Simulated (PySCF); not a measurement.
Isomers of C5H8O2S, one GFN2-xTB conformer each. Single-point energies are computed at PBE0/pcSseg-1 (PySCF, gas phase, no added dispersion term), electronic only.

Problem. Rank them by PBE0/pcSseg-1 energy, lowest first (kJ/mol).
A. `[CH2:1]=[C:2]1[CH2:3][C@@H:4]1[S:5]([CH3:6])(=[O:7])=[O:8]` with C3–C4–S5–C6 -124°
B. `[CH2:1]=[CH:2][S:3][CH2:4][O:5][C:6]([CH3:7])=[O:8]` with C1–C2–S3–C4 -10°, C2–S3–C4–O5 71°, S3–C4–O5–C6 96°, C4–O5–C6–C7 -179°
C. `[CH2:1]=[CH:2]/[CH:3]=[CH:4]/[S:5]([CH3:6])(=[O:7])=[O:8]` with C1–C2–C3–C4 -179°, C3–C4–S5–C6 109°
D. `[CH3:1][S:2](=[O:3])(=[O:4])[CH2:5][CH:6]1[CH:7]=[CH:8]1` with C1–S2–C5–C6 -56°, S2–C5–C6–C7 -55°

Solution. B (0.0), C (248.9), A (308.3), D (380.1).

As drawn, the lowest has a C=O bond and a C(=O)–O unit, which the highest lacks; the highest has a three-membered ring and an S=O bond, which the lowest lacks. GFN2-xTB itself gives, in the same order: 0.0, 154.8, 156.8, 248.4. Both levels put the same isomer lowest; measured from each level's own lowest isomer, the values differ by up to 151.5 kJ/mol (C=C1C[C@@H]1S(C)(=O)=O: 156.8 against 308.3).

Problem. Which frontier levels, dipoles and rotational constants go with these structures?

Solution. 
```csv
SMILES,"HOMO (eV, PBE0/pcSseg-1)",LUMO (eV),dipole (D),"A, B, C (MHz)"
C=CSCOC(C)=O,-6.58,-0.02,2.61,"3186, 1017, 852.1"
C=C/C=C/S(C)(=O)=O,-7.69,-1.88,5.08,"4128, 839.0, 832.4"
C=C1C[C@@H]1S(C)(=O)=O,-7.94,-0.77,4.54,"3033, 1414, 1225"
CS(=O)(=O)CC1C=C1,-7.65,-0.34,4.60,"3542, 1233, 1218"
```

Run times: 4 timed runs behind this (PBE0/pcSseg-1 NMR shielding; inputs of 16 atoms) took 14 to 94 s of wall time each, on one thread (processor not recorded).
